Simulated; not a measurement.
Reactions of `[CH3][GaH][CH2]Br`.

Isolated molecules relaxed with PBE0-D4/def2-TZVP; ΔE leaves out vibrations. CCSD(T)/CBS is the MP2 limit (def2-TZVPP, def2-QZVPP) plus CCSD(T) − MP2 in def2-TZVPP, frozen cores. This one scheme is used for every species. For Br, Ga outer-core shells are correlated without core-valence functions, which leaves a few kJ/mol of doubt a bond. Scalar relativity is left out up to krypton. Each species was taken in one conformer, which may not be the lowest. Close contacts that the SMILES don't draw, and that count in the energies: Br···Ga 2.83 Å in `[CH3][GaH][CH2]Br`; Br···B 2.47 Å in `CBCBr`.

Question: Order these by ΔE at CCSD(T)/CBS, lowest first. (Estimate.)
A. `[CH3][GaH][CH2]Br` + H₂S → `[CH3][GaH][SH]` + `CBr`
B. `[CH3][GaH][CH2]Br` + HCl → `ClCBr` + `[CH3][GaH2]`
C. `[CH3][GaH][CH2]Br` + `C=NBC` → `C=[N][GaH][CH3]` + `CBCBr`
D. `[CH3][GaH][CH2]Br` + HCl → `[CH3][GaH][Cl]` + `CBr`
E. `[CH3][GaH][CH2]Br` + H₂O → `[CH3][GaH][CH2]O` + HBr
F. `[CH3][GaH][CH2]Br` + H₂ → `CBr` + `[CH3][GaH2]`
G. `[CH3][GaH][CH2]Br` + NH₃ → `[CH3][GaH][NH2]` + `CBr`

Answer: D (-1.38 eV), A (-1.08 eV), G (-0.55 eV), F (-0.12 eV), C (+0.65 eV), E (+0.78 eV), B (+0.88 eV).

Largest T1 diagnostic: 0.015, for `C=[N][GaH][CH3]`.

Wall-clock times of runs on species here (2 to 11 atoms): PBE0-D4/def2-TZVPP single point (17 runs), 0.05 to 4.7 s each; PBE0-D4/def2-TZVP vibrational analysis (14 runs), 0.15 s to 3.7 min each. They ran on 2 to 4 threads of various AMD EPYC, Arm Neoverse and Intel Xeon processors (where recorded). Some hosts were shared, and the program was a development build.
